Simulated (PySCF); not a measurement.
Screening by computed properties: pick the candidate that meets the target.

All species are isolated and taken at one optimised geometry (atoms past krypton carry core potentials, spin–orbit coupling is left out); the electronic structure was computed with PySCF and density fitting.

Dipoles, sizes and rotational constants follow the conformer. The torsions of the flexible species, by atom-mapped SMILES:
- `[CH3:1][CH2:2][n:3]1[cH:4][cH:5][cH:6][n:7]1`: C1–C2–N3–C4 107°
- `[CH2:1]=[CH:2][C@H:3]([CH3:4])[F:5]`: C1–C2–C3–C4 120°
- `[O:1]=[C:2]([OH:3])[c:4]1[cH:5][cH:6][cH:7][c:8]([F:9])[cH:10]1`: O1–C2–C4–C5 -1°, H–O3–C2–O1 0°
- `[O:1]=[C:2]([F:3])[c:4]1[cH:5][cH:6][c:7]([OH:8])[cH:9][cH:10]1`: O1–C2–C4–C5 180°, H–O8–C7–C6 180°
- `[CH3:1][O:2][CH2:3][O:4][CH2:5][C:6]([F:7])([F:8])[F:9]`: C1–O2–C3–O4 67°, O2–C3–O4–C5 69°, C3–O4–C5–C6 96°, O4–C5–C6–F7 59°
- `[CH3:1][C@H:2]([SiH3:3])[CH2:4][SiH3:5]`: C1–C2–C4–Si5 -61°
- `[CH3:1][O:2]/[CH:3]=[CH:4]\[CH2:5][CH:6]=[O:7]`: C1–O2–C3–C4 -171°, C3–C4–C5–C6 -92°, C4–C5–C6–O7 -126°

The conformers of `C=N[C@@H]1C[O][GeH2][O]1` and `F[C@@H]1CCOC[C@@H](F)C1` aren't listed.

Question: Wanted: lowest triplet excitation (Tamm–Dancoff) between 4.34 eV and 4.5 eV (TDA CAM-B3LYP/def2-SVPD) and HOMO–LUMO gap above 9 eV (CAM-B3LYP/def2-SVPD), at PBE0-D3(BJ)/def2-SVP geometries. Which candidate meets both?
A. `CCn1cccn1`
B. `[H][In]([H])([H])(<-[NH](C)C)<-[NH](C)C`
C. `O=C(O)c1cc(ccc1)F`
D. `C=N[C@@H]1C[O][GeH2][O]1`
E. `F[C@@H]1CCOC[C@@H](F)C1`
F. `c1nnco1`
G. `C=C[C@H](C)F`

Answer: G. Computed values:
```
                                species  lowest triplet excitation (Tamm–Dancoff)  HOMO–LUMO gap
                      O=C(O)c1cc(ccc1)F                                   3.78 eV        8.06 eV
               C=N[C@@H]1C[O][GeH2][O]1                                   4.28 eV        9.49 eV
                           C=C[C@H](C)F                                   4.40 eV       10.13 eV
                              CCn1cccn1                                   4.70 eV        9.65 eV
                                c1nnco1                                   4.84 eV       10.23 eV
[H][In]([H])([H])(<-[NH](C)C)<-[NH](C)C                                   6.14 eV        8.82 eV
                F[C@@H]1CCOC[C@@H](F)C1                                   7.24 eV       10.35 eV
```

Question: Wanted: electronic spatial extent ⟨r²⟩ about the centre of nuclear charge below 300 bohr² (CAM-B3LYP/def2-SVPD) and smallest rotational constant above 1.5 GHz (PBE0-D3(BJ)/def2-SVP), at PBE0-D3(BJ)/def2-SVP geometries. Which candidate meets both?
A. `C(/CC=O)=C/OC`
B. `COCOCC(F)(F)F`
C. `C1=NN=CO1`
D. `O=C(F)c1ccc(O)cc1`
E. `C[C@@H](C=C)F`
F. `C[C@H]([SiH3])C[SiH3]`
G. `CCN1C=CC=N1`

Answer: C. Computed values:
```csv
species,electronic spatial extent ⟨r²⟩ about the centre of nuclear charge,smallest rotational constant
C1=NN=CO1,253 bohr²,5.224 GHz
C[C@@H](C=C)F,446 bohr²,3.055 GHz
CCN1C=CC=N1,745 bohr²,1.755 GHz
C[C@H]([SiH3])C[SiH3],1054 bohr²,1.188 GHz
C(/CC=O)=C/OC,1084 bohr²,1.065 GHz
COCOCC(F)(F)F,1476 bohr²,0.777 GHz
O=C(F)c1ccc(O)cc1,1576 bohr²,0.651 GHz
```

Question: Wanted: static isotropic polarisability above 80 au (CAM-B3LYP/def2-SVPD) and HOMO energy above -8.2 eV (CAM-B3LYP/def2-SVPD), at PBE0-D3(BJ)/def2-SVP geometries. Which candidate meets both?
A. `CCn1cccn1`
B. `C=C[C@H](C)F`
C. `C=N[C@@H]1C[O][GeH2][O]1`
D. `COCOCC(F)(F)F`
E. `[H][In]([H])([H])(<-[NH](C)C)<-[NH](C)C`
F. `O=C(F)c1ccc(O)cc1`

Answer: E. Computed values:
```
                                species  static isotropic polarisability  HOMO energy
                           C=C[C@H](C)F                          51.7 au     -9.03 eV
                          COCOCC(F)(F)F                          61.7 au     -9.87 eV
                              CCn1cccn1                          71.7 au     -8.36 eV
               C=N[C@@H]1C[O][GeH2][O]1                          75.1 au     -8.91 eV
                      O=C(F)c1ccc(O)cc1                          90.1 au     -8.52 eV
[H][In]([H])([H])(<-[NH](C)C)<-[NH](C)C                         117.4 au     -8.10 eV
```

Question: Wanted: lowest singlet excitation above 6.3 eV (TDDFT CAM-B3LYP/def2-SVPD) and vertical ionisation energy above 9.3 eV (ΔSCF CAM-B3LYP/def2-SVPD), at PBE0-D3(BJ)/def2-SVP geometries. Which candidate meets both?
A. `F[C@@H]1CCOC[C@@H](F)C1`
B. `c1nnco1`
C. `CCn1cccn1`
D. `O=C(O)C1=CC=CC(F)=C1`

Answer: A. Computed values:
```
                species  lowest singlet excitation  vertical ionisation energy
   O=C(O)C1=CC=CC(F)=C1                    4.97 eV                     9.56 eV
                c1nnco1                    6.01 eV                    10.89 eV
              CCn1cccn1                    6.57 eV                     9.13 eV
F[C@@H]1CCOC[C@@H](F)C1                    7.39 eV                     9.99 eV
```

Wall time of the runs: PBE0-D3(BJ)/def2-SVP geometry optimisation (7 runs, 7 to 17 atoms), 17 s to 3.1 min each; TDDFT CAM-B3LYP/def2-SVPD (11 runs, 7 to 24 atoms), 23 s to 6.3 min each. They ran on one thread of various Arm Neoverse and Intel Xeon processors (where recorded). The times give a sense of scale, and aren't a controlled comparison. Some hosts were shared with other jobs, which can slow a run.
